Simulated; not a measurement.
Cost and result up the ladder for Cu(hfac)(C2Me2) (C9H7CuF6O2) (25 atoms). The state is a singlet with charge 0. Geometry: PBE-D4/def2-SVP.

```xyz
25

Cu    0.630   -0.052   -0.555
O    -0.841    1.225   -0.339
C    -1.699    1.101    0.588
C    -2.781    2.203    0.568
F    -2.207    3.422    0.536
F    -3.598    2.156    1.644
F    -3.546    2.072   -0.538
C    -1.784    0.099    1.576
C    -0.889   -0.989    1.652
C    -1.141   -2.064    2.732
F     0.005   -2.372    3.367
F    -1.614   -3.189    2.151
F    -2.041   -1.670    3.660
O     0.112   -1.240    0.914
H    -2.594    0.159    2.311
C     1.853    0.452   -2.013
C     1.734    1.632   -2.884
C     2.275   -0.617   -1.483
C     3.094   -1.804   -1.193
H     1.717    2.568   -2.290
H     2.586    1.682   -3.594
H     0.792    1.605   -3.469
H     4.011   -1.809   -1.818
H     2.530   -2.738   -1.395
H     3.396   -1.834   -0.127
```

The program on 2 threads of AMD EPYC 7R13 on a shared host and a share (18 GiB) of an NVIDIA H100 80GB HBM3. Times are rough, and most runs start from the orbitals of an earlier one. ωB97M-V/def2-TZVP serves as the yardstick here, not as an exact answer. Differences are given only for rows in sets of like size (and for xTB, whose basis is part of the method), since another set adds its own error. Binding counts from free atoms at the same level (Cu doublet, O triplet, C triplet, F doublet, H doublet; other spins of the atoms weren't run), without zero-point energy or a counterpoise term.

The 6-31G sets use Cartesian d functions. LC-ωPBE has ω = 0.4 bohr⁻¹. B3LYP takes the VWN-RPA correlation. Correlated methods freeze 26 core orbitals. The rows differ in basis, and correlated rows in double-zeta sets carry the largest basis error. Single mean-field runs in def2-TZVP are fitted with def2-universal-jkfit.

Correlated methods converge slowly with the basis, most of all in double-zeta sets.

```csv
level,functions,wall time
HF/6-31G,196,1.8 s
PBE-D4/def2-SVP,304,2.3 s
B3LYP-D4/6-31G,196,2.5 s
PBE0-D4/def2-SVP,304,2.7 s
PBE-D4/def2-TZVP,614,3.1 s
r2SCAN-D4/def2-TZVP,614,3.2 s
PBE0-D4/def2-TZVP (with forces),614,4.1 s
MP2/def2-TZVP,614,4.6 s
LC-ωPBE/def2-TZVP (with forces),614,4.8 s
ωB97M-V/def2-TZVP,614,5.5 s
CCSD(T)/def2-SVP,304,32 s
```

Estimate what each level gives for the binding energy per atom (eV).


| level | binding energy per atom (eV) | difference from ωB97M-V/def2-TZVP (eV) | remarks |
| --- | --- | --- | --- |
| HF/6-31G | 2.85 | – | – |
| PBE-D4/def2-SVP | 4.93 | – | – |
| B3LYP-D4/6-31G | 4.42 | – | – |
| PBE0-D4/def2-SVP | 4.73 | – | – |
| PBE-D4/def2-TZVP | 4.79 | 0.22 | – |
| r2SCAN-D4/def2-TZVP | 4.63 | 0.05 | – |
| PBE0-D4/def2-TZVP (with forces) | 4.61 | 0.04 | – |
| MP2/def2-TZVP | 4.61 | 0.03 | test for broken spin undecided |
| LC-ωPBE/def2-TZVP (with forces) | 4.59 | 0.02 | – |
| ωB97M-V/def2-TZVP | 4.58 | 0.00 | – |
| CCSD(T)/def2-SVP | 4.39 | – | test for broken spin undecided |
